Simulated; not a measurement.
The numbers below are computed, except where a source is named.
Ce I, configuration [Xe] 4f1 6s2 7s1 (not the ground configuration). Level of theory: Dirac Kohn-Sham, B86b exchange with PBE correlation, spin-unpolarised, spherical densities, finite nucleus; open shells fill j = l - 1/2 first; Fermi nuclear charge, rms radius 4.8771 fm (a radial shooting solver on a logarithmic mesh with Libxc functionals).

X-ray form factor f0, the Fourier transform of the density (f0(0) = 58):

sin(theta)/lambda (1/angstrom),f0 (electrons)
0.05,55.787
0.1,52.828
0.15,49.494
0.2,46.211
0.25,43.101
0.3,40.194
0.4,35.171
0.5,31.134
0.6,27.771
0.8,22.484
1,18.895
1.25,15.991
1.5,13.763
2,9.867

The run behind this needed 0.13 s of wall time on one thread (processor not recorded).
